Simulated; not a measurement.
Results of a calculation; reference values are marked as such.
Task: Mean orbital radii <r> (bohr) of the astatine ion At+, [Hg] 6p4, of relativity; Dirac values are averaged over j with weights 2j + 1. Spin-unpolarised spherical Kohn-Sham, PBE, point nucleus unless stated (finite: rms radius 5.5391 fm), a radial shooting solver on a logarithmic mesh with Libxc functionals. A level marked "c x" has the speed of light scaled by that factor and shares open shells by 2j + 1; other Dirac levels either fill j = l - 1/2 first or share by 2j + 1.

| shell | non-rel. |
|---|---|
| 3s | 0.1874 |
| 3p | 0.1781 |
| 3d | 0.1549 |
| 4s | 0.4065 |
| 4p | 0.4080 |
| 4d | 0.4093 |
| 4f | 0.4095 |
| 5s | 0.8804 |
| 5p | 0.9338 |
| 5d | 1.105 |
| 6s | 2.157 |
| 6p | 2.536 |

Give the values at the level "Dirac, 2j+1 shares, finite nucleus".

Result: 
shell  Dirac, 2j+1 shares, finite nucleus  change of magnitude (%)
3s                                 0.1653                   -11.78
3p                                 0.1672                    -6.13
3d                                 0.1528                    -1.36
4s                                 0.3632                   -10.67
4p                                 0.3866                    -5.26
4d                                 0.4066                    -0.65
4f                                 0.4183                    +2.15
5s                                 0.7896                   -10.31
5p                                 0.8919                    -4.49
5d                                  1.123                    +1.66
6s                                  1.925                   -10.74
6p                                  2.468                    -2.68

Run times: of two timed runs behind this, the shorter took 0.1 s of wall time and the longer 0.15 s, on one thread (processor not recorded).
